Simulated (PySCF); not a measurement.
Job file and geometry (Å, from GFN2-xTB) of an NMR shielding run on `InChI=1S/C7H6BrCl/c1-2-5-3-4-6(5)7(8)9/h1,4-5,7H,3H2/t5-,7-/m1/s1`, GIAO PBE0/pcSseg-1 NMR shielding, non-relativistic, gas phase (PySCF); density fitting, a coarse starting grid and PySCF grid level 2 are the driver's defaults:

```
$ OMP_NUM_THREADS=1 python probes_run.py task.json out

{"job": {"kind": "nmr", "xc": "PBE0", "basis": "pcSseg-1"}, "charge": 0, "multiplicity": 1}
C     -2.206749     1.363185    -1.204020
C     -1.372322     0.538831    -0.964256
C     -0.365989    -0.439435    -0.637768
C     -0.776984    -1.524502     0.406882
C      0.311175    -0.958497     1.274370
C      0.659205    -0.013035     0.400655
C      1.655851     1.061844     0.330758
Cl     2.391720     1.393499     1.911866
Br     3.072182     0.558499    -0.983082
H     -2.941909     2.075008    -1.434572
H      0.073615    -0.846331    -1.551686
H     -1.786084    -1.409656     0.797637
H     -0.624276    -2.550132     0.076914
H      0.660340    -1.234719     2.251682
H      1.245811     1.993431    -0.064225
```

**Question.** Write the output of this run.

**Answer.** 
```
coarse grid: 64744 points
cycle   1  E = -3303.4116483027  dE =  2.140e-01  |g| = 8.179e-01  |ddm| = 4.046e+00
cycle   2  E = -3303.3663415542  dE =  4.531e-02  |g| = 7.327e-01  |ddm| = 1.220e+00
cycle   3  E = -3303.4522180279  dE = -8.588e-02  |g| = 3.333e-01  |ddm| = 9.765e-01
cycle   4  E = -3303.4782192992  dE = -2.600e-02  |g| = 9.487e-02  |ddm| = 4.006e-01
cycle   5  E = -3303.4800688788  dE = -1.850e-03  |g| = 3.137e-02  |ddm| = 1.023e-01
cycle   6  E = -3303.4802782300  dE = -2.094e-04  |g| = 9.667e-03  |ddm| = 2.916e-02
cycle   7  E = -3303.4802994507  dE = -2.122e-05  |g| = 3.078e-03  |ddm| = 9.570e-03
cycle   8  E = -3303.4803015965  dE = -2.146e-06  |g| = 7.091e-04  |ddm| = 3.007e-03
final grid: 135512 points
cycle   9  E = -3303.4803614248  dE =  8.193e-08  |g| = 1.090e-03  |ddm| = 3.977e-03
cycle  10  E = -3303.4803609696  dE =  4.552e-07  |g| = 1.754e-03  |ddm| = 3.094e-03
cycle  11  E = -3303.4803617150  dE = -7.454e-07  |g| = 2.104e-04  |ddm| = 1.753e-03
cycle  12  E = -3303.4803617258  dE = -1.078e-08  |g| = 3.902e-05  |ddm| = 1.981e-04
cycle  13  E = -3303.4803617261  dE = -3.506e-10  |g| = 1.103e-05  |ddm| = 4.785e-05
converged SCF energy = -3303.4803617261

GIAO shielding tensors (ppm)
atom      isotropic    diamagn.    paramagn.     s11        s22        s33       span
  0 C      108.301     257.017    -148.716     36.901     43.498    244.504    207.603
  1 C       99.936     260.407    -160.472     -1.816      3.536    298.086    299.902
  2 C      153.916     243.409     -89.493    140.592    156.190    164.966     24.374
  3 C      149.830     251.581    -101.751    128.947    151.283    169.259     40.312
  4 C       41.216     249.010    -207.794    -58.187     28.698    153.139    211.326
  5 C       32.523     257.558    -225.034    -75.076     44.098    128.548    203.623
  6 C      106.965     235.667    -128.702     60.118    126.154    134.624     74.506
  7 Cl     702.144    1144.612    -442.469    411.879    674.537   1020.015    608.136
  8 Br    1723.222    3120.753   -1397.530    953.354   1290.064   2926.248   1972.894
  9 H       29.987      33.784      -3.797     24.681     25.139     40.141     15.461
 10 H       28.002      26.983       1.019     25.177     27.131     31.699      6.521
 11 H       29.205      28.766       0.439     25.490     27.899     34.226      8.735
 12 H       28.904      28.600       0.304     25.515     26.617     34.579      9.064
 13 H       24.982      31.581      -6.598     23.155     23.697     28.095      4.940
 14 H       25.168      25.483      -0.315     20.573     24.744     30.185      9.611
```

Relativistic effects, spin–orbit coupling among them, are left out; they matter for Br and for the light atoms bonded to it.

Size and cost of the density-fitted run: 214 basis functions, 40 s wall time on 1 thread of an Arm Neoverse V1, shared host; peak memory 1 GiB.
